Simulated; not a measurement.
C₃H₇FSi, SMILES C=CC[SiH2]F.

Geometry: B3LYP-D3(BJ)/def2-SVP. The values are those of a single conformer.

Two levels are set side by side: PBE/def2-SVPD and CAM-B3LYP/def2-SVPD. Energy differences of separate SCF runs at the same geometry; the states with an electron removed or added have multiplicity 2 and 2. Differences are taken from unrounded values.

```json
[
 {"quantity": "vertical ionisation energy (eV)", "PBE": "9.40"},
 {"quantity": "vertical singlet–triplet gap (eV)", "PBE": "4.19"}
]
```

Q: These are the PBE values. What does CAM-B3LYP give? (The exact figures need the calculation; the answer reports its results.)

A: 
```csv
quantity,CAM-B3LYP,PBE minus CAM-B3LYP
vertical ionisation energy (eV),9.64,-0.25
vertical singlet–triplet gap (eV),4.19,0.00
```
